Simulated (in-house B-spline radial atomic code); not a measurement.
**Binding energies in Rf2+**

NIST's tabulated ground configuration is [Rn] 5f14 7s2; each binding energy is the energy of the ion with one electron taken from that subshell, relaxed, less that of the parent. Method: Dirac-Kohn-Sham B3LYP, spherical fractional occupations, Fermi nucleus of rms radius 5.95324 fm. Calculated with an all-electron radial atomic-structure program (B-spline basis). Energies include first-order Breit, QED and recoil terms. Caution: exact exchange at fractional occupations of open shells leaves self-interaction of up to several eV.

```json
{"subshell": "1s", "X-ray name": "K", "binding energy (eV)": "157172", "-ε (eV)": "157329.5", "relaxation (eV)": "-862.7"}
{"subshell": "2s", "X-ray name": "L1", "binding energy (eV)": "30918.8", "-ε (eV)": "30924.8", "relaxation (eV)": "-162.1"}
{"subshell": "2p1/2", "X-ray name": "L2", "binding energy (eV)": "30051.8", "-ε (eV)": "30000.5", "relaxation (eV)": "-220.2"}
{"subshell": "2p3/2", "X-ray name": "L3", "binding energy (eV)": "22886.3", "-ε (eV)": "22807.1", "relaxation (eV)": "-163.9"}
{"subshell": "3s", "X-ray name": "M1", "binding energy (eV)": "8142.6", "-ε (eV)": "8133.9", "relaxation (eV)": "-45.9"}
{"subshell": "3p1/2", "X-ray name": "M2", "binding energy (eV)": "7711.1", "-ε (eV)": "7697.4", "relaxation (eV)": "-50.9"}
{"subshell": "3p3/2", "X-ray name": "M3", "binding energy (eV)": "6011.5", "-ε (eV)": "5985.1", "relaxation (eV)": "-44.5"}
{"subshell": "3d3/2", "X-ray name": "M4", "binding energy (eV)": "5344.7", "-ε (eV)": "5303.0", "relaxation (eV)": "-54.9"}
{"subshell": "3d5/2", "X-ray name": "M5", "binding energy (eV)": "5029.4", "-ε (eV)": "4985.3", "relaxation (eV)": "-53.1"}
{"subshell": "4s", "X-ray name": "N1", "binding energy (eV)": "2249.2", "-ε (eV)": "2239.8", "relaxation (eV)": "-19.1"}
{"subshell": "4p1/2", "X-ray name": "N2", "binding energy (eV)": "2042.8", "-ε (eV)": "2032.8", "relaxation (eV)": "-19.4"}
{"subshell": "4p3/2", "X-ray name": "N3", "binding energy (eV)": "1573.4", "-ε (eV)": "1558.8", "relaxation (eV)": "-18.5"}
{"subshell": "4d3/2", "X-ray name": "N4", "binding energy (eV)": "1250.7", "-ε (eV)": "1234.0", "relaxation (eV)": "-19.0"}
{"subshell": "4d5/2", "X-ray name": "N5", "binding energy (eV)": "1169.6", "-ε (eV)": "1151.9", "relaxation (eV)": "-18.9"}
{"subshell": "4f5/2", "X-ray name": "N6", "binding energy (eV)": "744.6", "-ε (eV)": "724.1", "relaxation (eV)": "-20.5"}
{"subshell": "4f7/2", "X-ray name": "N7", "binding energy (eV)": "721.8", "-ε (eV)": "700.8", "relaxation (eV)": "-20.5"}
{"subshell": "5s", "X-ray name": "O1", "binding energy (eV)": "555.7", "-ε (eV)": "548.4", "relaxation (eV)": "-9.9"}
{"subshell": "5p1/2", "X-ray name": "O2", "binding energy (eV)": "467.5", "-ε (eV)": "460.1", "relaxation (eV)": "-9.7"}
{"subshell": "5p3/2", "X-ray name": "O3", "binding energy (eV)": "342.2", "-ε (eV)": "333.2", "relaxation (eV)": "-9.8"}
{"subshell": "5d3/2", "X-ray name": "O4", "binding energy (eV)": "212.9", "-ε (eV)": "203.8", "relaxation (eV)": "-9.4"}
{"subshell": "5d5/2", "X-ray name": "O5", "binding energy (eV)": "194.6", "-ε (eV)": "185.2", "relaxation (eV)": "-9.5"}
{"subshell": "6s", "X-ray name": "P1", "binding energy (eV)": "104.9", "-ε (eV)": "98.5", "relaxation (eV)": "-6.8"}
{"subshell": "6p1/2", "X-ray name": "P2", "binding energy (eV)": "76.41", "-ε (eV)": "70.29", "relaxation (eV)": "-6.47"}
{"subshell": "6p3/2", "X-ray name": "P3", "binding energy (eV)": "55.12", "-ε (eV)": "49.04", "relaxation (eV)": "-6.16"}
{"subshell": "5f5/2", "X-ray name": "-", "binding energy (eV)": "48.24", "-ε (eV)": "39.79", "relaxation (eV)": "-8.28"}
{"subshell": "5f7/2", "X-ray name": "-", "binding energy (eV)": "45.27", "-ε (eV)": "36.75", "relaxation (eV)": "-8.29"}
{"subshell": "7s", "X-ray name": "-", "binding energy (eV)": "24.45", "-ε (eV)": "21.02", "relaxation (eV)": "-3.49"}
```

Relaxation = -ε minus the binding energy without Breit, QED and recoil terms. With a density functional, K lines can miss by some tenths of a per cent, more in light atoms.

Emission lines follow as differences of binding energies, with λ = 12398.42 eV·Å / E:

| line | holes | energy (eV) | wavelength (Å) |
| --- | --- | --- | --- |
| K-L3 | 1s → 2p3/2 | 134285.3 | 0.092329 |
| K-L2 | 1s → 2p1/2 | 127119.8 | 0.097533 |
| K-M3 | 1s → 3p3/2 | 151160.1 | 0.082022 |
| L3-M5 | 2p3/2 → 3d5/2 | 17856.9 | 0.69432 |
| L2-M4 | 2p1/2 → 3d3/2 | 24707.1 | 0.50182 |
| L1-M3 | 2s → 3p3/2 | 24907.3 | 0.49778 |
| L3-M1 | 2p3/2 → 3s | 14743.7 | 0.84093 |
| L2-N4 | 2p1/2 → 4d3/2 | 28801.1 | 0.43048 |
| M5-N7 | 3d5/2 → 4f7/2 | 4307.6 | 2.8783 |
| M4-N6 | 3d3/2 → 4f5/2 | 4600.1 | 2.6953 |

Q: What screening constant σ does Moseley's law, E = (3/4)·13.6057 eV·(Z - σ)², need for K-L3?

A: σ = -10.72.

Moseley's non-relativistic formula needs a falling, then negative, screening constant for heavy elements, because relativity binds the 1s electron more strongly than the formula allows.

Q: What does it cost to remove both a 2s and a 5f7/2 electron?

A: 30984 eV, which is 20.05 eV more than the two single binding energies together.

Q: What does it cost to remove two 3d5/2 electrons?

A: 10167 eV, which is 108.4 eV more than the two single binding energies together.

Q: What does it cost to remove both a 1s and a 5d5/2 electron?

A: 157390 eV, which is 25.18 eV more than the two single binding energies together.

Run times: 41 timed runs behind this took 1.8 to 2.3 s of wall time each (median 1.8 s), on one thread (processor not recorded).
